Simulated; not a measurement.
**Nudged elastic band run: BH8NOSi**

input.yaml

```yaml
crystal:
  periodic: [false, false, false]
  atoms:
    - { symbol: B, position_ang: [-0.049869, -0.428105, -0.188465] }
    - { symbol: H, position_ang: [-0.343387, -0.588716, 0.957249] }
    - { symbol: H, position_ang: [1.08539, -0.361797, -0.533261] }
    - { symbol: "N", position_ang: [-1.061666, -0.361053, -1.131115] }
    - { symbol: H, position_ang: [-2.034344, -0.407783, -0.896037] }
    - { symbol: H, position_ang: [-0.89139, -0.228377, -2.10901] }
    - { symbol: O, position_ang: [-0.201811, 2.30903, 1.0473] }
    - { symbol: Si, position_ang: [-1.748491, 2.80669, 0.761431] }
    - { symbol: H, position_ang: [-2.690716, 1.667338, 0.679231] }
    - { symbol: H, position_ang: [-2.241478, 3.705908, 1.827002] }
    - { symbol: H, position_ang: [-1.740614, 3.537321, -0.516294] }
    - { symbol: H, position_ang: [-0.077127, 1.577843, 1.650069] }
basis:
  gaussian: { orbitals: "6-31G*" }
hamiltonian:
  xc: { name: BHLYP }
  dispersion: d4
neb:
  order_check: false
  images: 5
  f_tol: 0.05
  max_iterations: 60
  final_atoms:
    - { symbol: B, position_ang: [-0.39370054, 0.2577353, -0.56580918] }
    - { symbol: H, position_ang: [0.71420799, 0.88255816, 3.24238786] }
    - { symbol: H, position_ang: [0.64134629, -0.31938319, -0.45712247] }
    - { symbol: "N", position_ang: [-1.33738037, -0.20741179, -1.48749038] }
    - { symbol: H, position_ang: [-1.16399504, -1.01605347, -2.04955746] }
    - { symbol: H, position_ang: [-2.24364842, 0.19602631, -1.62815926] }
    - { symbol: O, position_ang: [-0.60841564, 1.35220722, 0.22377424] }
    - { symbol: Si, position_ang: [-1.75861333, 2.50966158, 0.38929362] }
    - { symbol: H, position_ang: [-3.05375623, 2.0601399, -0.17177353] }
    - { symbol: H, position_ang: [-1.93506169, 2.7993539, 1.82143379] }
    - { symbol: H, position_ang: [-1.34849279, 3.73836992, -0.31584944] }
    - { symbol: H, position_ang: [0.49200677, 0.97509516, 2.54697221] }
  initial_path:
    images:
      - { positions_ang: [[-0.049869, -0.428105, -0.188465], [-0.343387, -0.588716, 0.957249], [1.08539, -0.361797, -0.533261], [-1.061666, -0.361053, -1.131115], [-2.034344, -0.407783, -0.896037], [-0.89139, -0.228377, -2.10901], [-0.201811, 2.30903, 1.0473], [-1.748491, 2.80669, 0.761431], [-2.690716, 1.667338, 0.679231], [-2.241478, 3.705908, 1.827002], [-1.740614, 3.537321, -0.516294], [-0.077127, 1.577843, 1.650069]] }
      - { positions_ang: [[-0.03138093, -0.28478413, -0.11515957], [-0.23351373, -0.38307262, 1.16186733], [1.07142256, -0.24263449, -0.53901567], [-1.15005918, -0.24624784, -1.00746449], [-2.02086986, -0.54979904, -0.81600504], [-1.11793567, 0.11038455, -1.87458955], [-0.20820372, 2.07888813, 0.87828239], [-1.71184143, 2.70433478, 0.62368822], [-2.67517554, 1.66760908, 0.35053483], [-2.20508004, 3.44377949, 1.77013582], [-1.61799291, 3.58414944, -0.50156423], [-0.09487256, 1.34569164, 1.61738998]] }
      - { positions_ang: [[-0.01289286, -0.14146326, -0.04185415], [-0.12364046, -0.17742924, 1.36648565], [1.05745513, -0.12347197, -0.54477035], [-1.23845236, -0.13144268, -0.88381398], [-2.00739572, -0.69181507, -0.73597309], [-1.34448134, 0.4491461, -1.64016909], [-0.21459644, 1.84874625, 0.70926477], [-1.67519185, 2.60197956, 0.48594543], [-2.65963507, 1.66788016, 0.02183866], [-2.16868208, 3.18165098, 1.71326965], [-1.49537182, 3.63097789, -0.48683447], [-0.11261812, 1.11354028, 1.58471096]] }
      - { positions_ang: [[0.0055952, 0.00185762, 0.03145128], [-0.01376719, 0.02821414, 1.57110398], [1.04348769, -0.00430946, -0.55052502], [-1.32684553, -0.01663751, -0.76016346], [-1.99392158, -0.83383111, -0.65594113], [-1.57102702, 0.78790765, -1.40574864], [-0.22098916, 1.61860438, 0.54024716], [-1.63854228, 2.49962434, 0.34820265], [-2.64409461, 1.66815124, -0.30685752], [-2.13228411, 2.91952247, 1.65640347], [-1.37275073, 3.67780633, -0.4721047], [-0.13036369, 0.88138892, 1.55203194]] }
      - { positions_ang: [[-0.12750338, 0.08715018, -0.16763554], [0.22889121, 0.31299548, 2.12819861], [0.90944055, -0.10933404, -0.51939084], [-1.33035715, -0.08022894, -1.00260577], [-1.7172794, -0.8945719, -1.12047991], [-1.79523415, 0.59061387, -1.47988551], [-0.35013132, 1.52980532, 0.43475619], [-1.67856596, 2.50297009, 0.36189964], [-2.78064848, 1.79881413, -0.26182952], [-2.06654331, 2.87946628, 1.71141358], [-1.36466475, 3.6979942, -0.42001961], [0.07709313, 0.91262434, 1.8836787]] }
      - { positions_ang: [[-0.26060196, 0.17244274, -0.36672236], [0.4715496, 0.59777682, 2.68529323], [0.77539342, -0.21435862, -0.48825665], [-1.33386876, -0.14382036, -1.24504808], [-1.44063722, -0.95531269, -1.58501868], [-2.01944128, 0.39332009, -1.55402239], [-0.47927348, 1.44100627, 0.32926521], [-1.71858965, 2.50631583, 0.37559663], [-2.91720236, 1.92947701, -0.21680152], [-2.0008025, 2.83941009, 1.76642368], [-1.35657877, 3.71818206, -0.36793453], [0.28454995, 0.94385975, 2.21532545]] }
      - { positions_ang: [[-0.39370054, 0.2577353, -0.56580918], [0.71420799, 0.88255816, 3.24238786], [0.64134629, -0.31938319, -0.45712247], [-1.33738037, -0.20741179, -1.48749038], [-1.16399504, -1.01605347, -2.04955746], [-2.24364842, 0.19602631, -1.62815926], [-0.60841564, 1.35220722, 0.22377424], [-1.75861333, 2.50966158, 0.38929362], [-3.05375623, 2.0601399, -0.17177353], [-1.93506169, 2.7993539, 1.82143379], [-1.34849279, 3.73836992, -0.31584944], [0.49200677, 0.97509516, 2.54697221]] }
```

Command:

```bash
$ dft run input.yaml --threads 1 --pin off --max-ram 2048MiB --backend cpu --events-out ev --progress --plain --runs-dir out
```

Output, in part (warnings, iteration lines):

```
NEB end point (image 0): max|allowed force component| = 2.190e-2 eV/Å (the criterion of neb.relax_end_points is 1.000e-2)
NEB end point (image 6): max|allowed force component| = 1.981e-2 eV/Å (the criterion of neb.relax_end_points is 1.000e-2)
NEB iter   1: max|band force component| = 7.602e0 eV/Å  barrier→ = 4.5907 eV  barrier← = 5.6715 eV  Δτ_max = 0.2000 Å  (178 SCF iters)
NEB iter   2: max|band force component| = 3.771e0 eV/Å  barrier→ = 2.7375 eV  barrier← = 3.8183 eV  Δτ_max = 0.2000 Å  (147 SCF iters)
NEB iter   3: max|band force component| = 3.739e0 eV/Å  barrier→ = 2.2389 eV  barrier← = 3.3197 eV  Δτ_max = 0.2000 Å  (145 SCF iters)
NEB iter   4: max|band force component| = 2.166e0 eV/Å  barrier→ = 1.5895 eV  barrier← = 2.6703 eV  Δτ_max = 0.1965 Å  (143 SCF iters)
NEB iter   5: max|band force component| = 1.872e0 eV/Å  barrier→ = 0.8517 eV  barrier← = 1.9325 eV  Δτ_max = 0.1669 Å  (144 SCF iters)
NEB iter   6: max|band force component| = 1.498e0 eV/Å  barrier→ = 0.6676 eV  barrier← = 1.7484 eV  Δτ_max = 0.1982 Å  (146 SCF iters)
NEB iter   7: max|band force component| = 6.523e-1 eV/Å  barrier→ = 0.4870 eV  barrier← = 1.5678 eV  CI = image 2  Δτ_max = 0.1994 Å  (146 SCF iters)
NEB iter   8: max|band force component| = 1.276e0 eV/Å  barrier→ = 0.9896 eV  barrier← = 2.0704 eV  CI = image 2  Δτ_max = 0.0992 Å  (138 SCF iters)
NEB iter   9: max|band force component| = 1.536e0 eV/Å  barrier→ = 1.2017 eV  barrier← = 2.2825 eV  CI = image 2  Δτ_max = 0.1987 Å  (148 SCF iters)
NEB iter  10: max|band force component| = 1.997e0 eV/Å  barrier→ = 1.6604 eV  barrier← = 2.7413 eV  CI = image 2  Δτ_max = 0.1997 Å  (145 SCF iters)
NEB iter  11: max|band force component| = 2.182e0 eV/Å  barrier→ = 1.9556 eV  barrier← = 3.0364 eV  CI = image 2  Δτ_max = 0.2000 Å  (146 SCF iters)
NEB iter  12: max|band force component| = 2.453e0 eV/Å  barrier→ = 2.2301 eV  barrier← = 3.3110 eV  CI = image 2  Δτ_max = 0.1992 Å  (141 SCF iters)
NEB iter  13: max|band force component| = 1.991e0 eV/Å  barrier→ = 2.2501 eV  barrier← = 3.3309 eV  CI = image 2  Δτ_max = 0.1608 Å  (139 SCF iters)
NEB iter  14: max|band force component| = 9.855e-1 eV/Å  barrier→ = 1.9137 eV  barrier← = 2.9945 eV  CI = image 2  Δτ_max = 0.1981 Å  (141 SCF iters)
NEB iter  15: max|band force component| = 6.453e-1 eV/Å  barrier→ = 1.9217 eV  barrier← = 3.0025 eV  CI = image 2  Δτ_max = 0.0960 Å  (144 SCF iters)
NEB iter  16: max|band force component| = 7.271e-1 eV/Å  barrier→ = 1.8573 eV  barrier← = 2.9382 eV  CI = image 2  Δτ_max = 0.0481 Å  (138 SCF iters)
NEB iter  17: max|band force component| = 5.984e-1 eV/Å  barrier→ = 1.8334 eV  barrier← = 2.9142 eV  CI = image 2  Δτ_max = 0.0976 Å  (132 SCF iters)
NEB iter  18: max|band force component| = 8.939e-1 eV/Å  barrier→ = 1.7892 eV  barrier← = 2.8700 eV  CI = image 2  Δτ_max = 0.0482 Å  (137 SCF iters)
NEB iter  19: max|band force component| = 3.650e-1 eV/Å  barrier→ = 1.7742 eV  barrier← = 2.8550 eV  CI = image 2  Δτ_max = 0.0960 Å  (139 SCF iters)
NEB iter  20: max|band force component| = 2.486e-1 eV/Å  barrier→ = 1.7502 eV  barrier← = 2.8310 eV  CI = image 2  Δτ_max = 0.1914 Å  (138 SCF iters)
NEB iter  21: max|band force component| = 1.772e-1 eV/Å  barrier→ = 1.7148 eV  barrier← = 2.7956 eV  CI = image 2  Δτ_max = 0.1903 Å  (146 SCF iters)
NEB iter  22: max|band force component| = 3.704e-1 eV/Å  barrier→ = 1.6861 eV  barrier← = 2.7669 eV  CI = image 2  Δτ_max = 0.0954 Å  (146 SCF iters)
NEB iter  23: max|band force component| = 4.402e-1 eV/Å  barrier→ = 1.6691 eV  barrier← = 2.7499 eV  CI = image 2  Δτ_max = 0.0952 Å  (145 SCF iters)
NEB iter  24: max|band force component| = 4.802e-1 eV/Å  barrier→ = 1.6500 eV  barrier← = 2.7308 eV  CI = image 2  Δτ_max = 0.1878 Å  (146 SCF iters)
NEB iter  25: max|band force component| = 5.350e-1 eV/Å  barrier→ = 1.6195 eV  barrier← = 2.7003 eV  CI = image 2  Δτ_max = 0.0956 Å  (144 SCF iters)
NEB iter  26: max|band force component| = 4.873e-1 eV/Å  barrier→ = 1.6196 eV  barrier← = 2.7004 eV  CI = image 2  Δτ_max = 0.0958 Å  (146 SCF iters)
NEB iter  27: max|band force component| = 4.406e-1 eV/Å  barrier→ = 1.6175 eV  barrier← = 2.6983 eV  CI = image 2  Δτ_max = 0.0959 Å  (141 SCF iters)
NEB iter  28: max|band force component| = 2.873e-1 eV/Å  barrier→ = 1.6110 eV  barrier← = 2.6919 eV  CI = image 2  Δτ_max = 0.0943 Å  (132 SCF iters)
NEB iter  29: max|band force component| = 4.272e-1 eV/Å  barrier→ = 1.6050 eV  barrier← = 2.6858 eV  CI = image 2  Δτ_max = 0.0482 Å  (134 SCF iters)
NEB iter  30: max|band force component| = 4.120e-1 eV/Å  barrier→ = 1.5993 eV  barrier← = 2.6801 eV  CI = image 2  Δτ_max = 0.0481 Å  (140 SCF iters)
NEB iter  31: max|band force component| = 3.142e-1 eV/Å  barrier→ = 1.5972 eV  barrier← = 2.6781 eV  CI = image 2  Δτ_max = 0.0483 Å  (133 SCF iters)
NEB iter  32: max|band force component| = 3.374e-1 eV/Å  barrier→ = 1.5963 eV  barrier← = 2.6771 eV  CI = image 2  Δτ_max = 0.0957 Å  (134 SCF iters)
NEB iter  33: max|band force component| = 4.887e-1 eV/Å  barrier→ = 1.5957 eV  barrier← = 2.6765 eV  CI = image 2  Δτ_max = 0.0967 Å  (140 SCF iters)
NEB iter  34: max|band force component| = 7.193e-1 eV/Å  barrier→ = 1.5956 eV  barrier← = 2.6764 eV  CI = image 2  Δτ_max = 0.0481 Å  (139 SCF iters)
NEB iter  35: max|band force component| = 4.951e-1 eV/Å  barrier→ = 1.5956 eV  barrier← = 2.6765 eV  CI = image 2  Δτ_max = 0.0480 Å  (132 SCF iters)
NEB iter  36: max|band force component| = 4.981e-1 eV/Å  barrier→ = 1.5956 eV  barrier← = 2.6764 eV  CI = image 2  Δτ_max = 0.0954 Å  (131 SCF iters)
NEB iter  37: max|band force component| = 5.308e-1 eV/Å  barrier→ = 1.5956 eV  barrier← = 2.6764 eV  CI = image 2  Δτ_max = 0.1882 Å  (137 SCF iters)
NEB iter  38: max|band force component| = 3.467e-1 eV/Å  barrier→ = 1.5956 eV  barrier← = 2.6764 eV  CI = image 2  Δτ_max = 0.1925 Å  (126 SCF iters)
NEB iter  39: max|band force component| = 4.446e-1 eV/Å  barrier→ = 1.5956 eV  barrier← = 2.6764 eV  CI = image 2  Δτ_max = 0.0962 Å  (126 SCF iters)
NEB iter  40: max|band force component| = 2.806e-1 eV/Å  barrier→ = 1.5956 eV  barrier← = 2.6764 eV  CI = image 2  Δτ_max = 0.0969 Å  (129 SCF iters)
NEB iter  41: max|band force component| = 2.525e-1 eV/Å  barrier→ = 1.5956 eV  barrier← = 2.6764 eV  CI = image 2  Δτ_max = 0.0968 Å  (129 SCF iters)
NEB iter  42: max|band force component| = 3.020e-1 eV/Å  barrier→ = 1.5956 eV  barrier← = 2.6764 eV  CI = image 2  Δτ_max = 0.0482 Å  (127 SCF iters)
NEB iter  43: max|band force component| = 2.863e-1 eV/Å  barrier→ = 1.5956 eV  barrier← = 2.6764 eV  CI = image 2  Δτ_max = 0.0965 Å  (135 SCF iters)
NEB iter  44: max|band force component| = 4.561e-1 eV/Å  barrier→ = 1.5956 eV  barrier← = 2.6764 eV  CI = image 2  Δτ_max = 0.0481 Å  (126 SCF iters)
NEB iter  45: max|band force component| = 3.709e-1 eV/Å  barrier→ = 1.5956 eV  barrier← = 2.6764 eV  CI = image 2  Δτ_max = 0.0972 Å  (128 SCF iters)
NEB iter  46: max|band force component| = 4.226e-1 eV/Å  barrier→ = 1.5956 eV  barrier← = 2.6764 eV  CI = image 2  Δτ_max = 0.1894 Å  (124 SCF iters)
NEB iter  47: max|band force component| = 3.748e-1 eV/Å  barrier→ = 1.5956 eV  barrier← = 2.6764 eV  CI = image 2  Δτ_max = 0.1915 Å  (126 SCF iters)
NEB iter  48: max|band force component| = 3.021e-1 eV/Å  barrier→ = 1.5956 eV  barrier← = 2.6764 eV  CI = image 2  Δτ_max = 0.1915 Å  (125 SCF iters)
NEB iter  49: max|band force component| = 1.654e-1 eV/Å  barrier→ = 1.5956 eV  barrier← = 2.6764 eV  CI = image 2  Δτ_max = 0.1915 Å  (128 SCF iters)
NEB iter  50: max|band force component| = 4.137e-1 eV/Å  barrier→ = 1.5956 eV  barrier← = 2.6764 eV  CI = image 2  Δτ_max = 0.0959 Å  (126 SCF iters)
NEB iter  51: max|band force component| = 4.587e-1 eV/Å  barrier→ = 1.5956 eV  barrier← = 2.6764 eV  CI = image 2  Δτ_max = 0.0956 Å  (133 SCF iters)
NEB iter  52: max|band force component| = 3.836e-1 eV/Å  barrier→ = 1.5956 eV  barrier← = 2.6764 eV  CI = image 2  Δτ_max = 0.0957 Å  (136 SCF iters)
NEB iter  53: max|band force component| = 2.800e-1 eV/Å  barrier→ = 1.5956 eV  barrier← = 2.6764 eV  CI = image 2  Δτ_max = 0.0956 Å  (126 SCF iters)
NEB iter  54: max|band force component| = 2.190e-1 eV/Å  barrier→ = 1.5956 eV  barrier← = 2.6764 eV  CI = image 2  Δτ_max = 0.0955 Å  (119 SCF iters)
NEB iter  55: max|band force component| = 1.516e-1 eV/Å  barrier→ = 1.5956 eV  barrier← = 2.6764 eV  CI = image 2  Δτ_max = 0.0945 Å  (113 SCF iters)
NEB iter  56: max|band force component| = 7.998e-2 eV/Å  barrier→ = 1.5956 eV  barrier← = 2.6764 eV  CI = image 2  Δτ_max = 0.0954 Å  (115 SCF iters)
NEB iter  57: max|band force component| = 8.083e-2 eV/Å  barrier→ = 1.5956 eV  barrier← = 2.6764 eV  CI = image 2  Δτ_max = 0.0480 Å  (114 SCF iters)
NEB iter  58: max|band force component| = 9.043e-2 eV/Å  barrier→ = 1.5956 eV  barrier← = 2.6764 eV  CI = image 2  Δτ_max = 0.0240 Å  (114 SCF iters)
NEB iter  59: max|band force component| = 1.436e-1 eV/Å  barrier→ = 1.5956 eV  barrier← = 2.6764 eV  CI = image 2  Δτ_max = 0.0120 Å  (111 SCF iters)
NEB iter  60: max|band force component| = 5.456e-2 eV/Å  barrier→ = 1.5956 eV  barrier← = 2.6764 eV  CI = image 2  Δτ_max = 0.0240 Å  (108 SCF iters)
Error: NEB band did not converge after 60 iterations: max|band force component| = 5.46e-2 eV/Å (threshold 5.0e-2); raise `neb.max_iterations` in a new run, which can start from the last band evaluated (`neb.initial_path`, with `crystal.atoms` and `neb.final_atoms` set to its first and last images), …
```

The run ended unconverged. The band didn't meet its force threshold, so its energies are provisional: the largest band force was still 0.05 eV/Å, and over the last iterations the top stayed at 1.60 eV. Neighbouring images lie up to 2.8 Å apart, so the band is torn or far too coarse. The orbitals stay closed-shell, which can raise the energy where a bond breaks towards radicals; this wasn't checked here.

Final band (atoms are numbered from 1 in the order of the input):

| image | path coordinate (Å) | energy (eV) | B1–H2 (Å) | O7–H12 (Å) | B1–O7 (Å) |
| --- | --- | --- | --- | --- | --- |
| 0 | 0.00 | 0.00 | 1.19 | 0.96 | 3.01 |
| 1 | 2.84 | 0.00 | 1.19 | 0.96 | 3.42 |
| 2 | 5.67 | 1.60 | 1.38 | 1.20 | 1.60 |
| 3 | 8.16 | -1.07 | 3.41 | 3.06 | 1.36 |
| 4 | 10.65 | -1.08 | 3.75 | 3.55 | 1.36 |
| 5 | 13.15 | -1.07 | 3.86 | 2.67 | 1.37 |
| 6 | 15.64 | -1.08 | 4.02 | 2.60 | 1.37 |

The run took 19 min on 1 thread of Arm Neoverse V1, with other jobs on the host, peak memory 0.17 GiB.
